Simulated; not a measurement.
Input:

```yaml
crystal:
  periodic: [false, false, false]
  atoms:
    - { symbol: W, position_ang: [0.315094, 0.255485, -0.330023] }
    - { symbol: H, position_ang: [-0.123203, 0.02701, 2.546539] }
    - { symbol: H, position_ang: [1.473296, -0.59871, 0.521568] }
    - { symbol: H, position_ang: [-0.580334, 1.503438, 0.342759] }
    - { symbol: H, position_ang: [-1.299129, -0.062902, 0.07848] }
    - { symbol: H, position_ang: [-0.104863, -1.312954, 0.158882] }
    - { symbol: H, position_ang: [0.561625, 0.353473, -2.032747] }
    - { symbol: S, position_ang: [1.765271, 1.918473, 0.614977] }
    - { symbol: H, position_ang: [2.941895, 1.240857, 0.688627] }
    - { symbol: H, position_ang: [0.348247, 0.511929, 2.296639] }
basis:
  gaussian: { orbitals: def2-SVP }
hamiltonian:
  xc: b3lyp
  dispersion: d4
relax:
  f_tol: 0.03
  max_steps: 50
```

Launched with:

```bash
$ dft run input.yaml --threads 2 --pin off --max-ram 3072MiB --backend cpu --events-out ev --progress --plain --runs-dir out
```

Hardware: 2 threads of Arm Neoverse V1, on a shared host.

Problem. Roughly how long does this run take, and how much memory?

Solution. 19 s, with a peak of 0.18 GiB, for 7 ionic steps.
